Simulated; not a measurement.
`CO[SiH2][GeH3]` → `[CH2]` (triplet) + `O[SiH2][GeH3]` at 500 K and 1 bar (formal loss of a carbene).

Computed with an electronic-structure code on PBE0-D4/def2-TZVP structures; ΔE is electronic, products minus reactants. CBS: MP2 limit from def2 TZ/QZ plus the TZ coupled-cluster correction, frozen cores. This one scheme is used for every species. Triplets are unrestricted, without spin–orbit coupling. For Ge outer-core shells are correlated without core-valence functions, which leaves a few kJ/mol of doubt a bond. Scalar relativity is left out up to krypton. Each species was taken in one conformer, which may not be the lowest.

| species | CCSD(T)/CBS energy (Eh) | H − E (kJ/mol) | S (J/(mol·K)) |
| --- | --- | --- | --- |
| `CO[SiH2][GeH3]` | -2483.24690 | 269.0 | 447.7 |
| `[CH2]` (triplet) | -39.09499 | 62.7 | 213.9 |
| `O[SiH2][GeH3]` | -2444.00682 | 185.2 | 394.0 |

H − E and S are ideal-gas, rigid-rotor, harmonic terms from PBE0-D4/def2-TZVP, for one conformer and one mirror image of each species, with the whole ground term of open shells counted as degenerate. 1 Eh = 2625.50 kJ/mol, R = 8.31446 J/(mol·K).

Task: By hand: ΔE, ΔH, ΔS and ΔG.

Result: ΔE = (-39.09499) + (-2444.00682) − (-2483.24690) = 0.14509 Eh = 380.9 kJ/mol. Δ(H − E) = 62.7 + 185.2 − 269.0 = -21.1, so ΔH = 359.8 kJ/mol. ΔS = 213.9 + 394.0 − 447.7 = 160.2 J/(mol·K). ΔG = 359.8 − 500 × (160.2)/1000 = 279.7 kJ/mol.

Task: By hand: the equilibrium constant, and the temperature at which ΔG would vanish if ΔH and ΔS stayed fixed.

Result: log₁₀ K = −ΔG/(RT ln 10) = -29.2. ΔG = 0 at ΔH/ΔS = 2246 K.

The number of gas molecules changes by +1, which sets the sign of ΔS. A doubt of 5 kJ/mol in ΔE shifts log₁₀ K by 0.5 here. Other conformers and mirror images would add mixing entropy, several J/(mol·K) or more a flexible species. Modes under 60 cm⁻¹, often nearly free rotors, make the harmonic entropy too high. A triplet takes part, so the spin changes. These are equilibria of isolated gas molecules and say nothing of rates. Largest T1 diagnostic: 0.012 (customary marks: 0.02 for closed shells, 0.045 for open ones).

Wall times of runs on species here (3 to 12 atoms): PBE0-D4/def2-TZVP relaxation (3 runs), 2.4 to 44 s each; PBE0-D4/def2-TZVP vibrational analysis (3 runs), 1.9 s to 3.3 min each. They ran on 2 to 4 threads of AMD EPYC 7R13 or Arm Neoverse V1 (where recorded). Some hosts were shared with other jobs. The program was a development build.
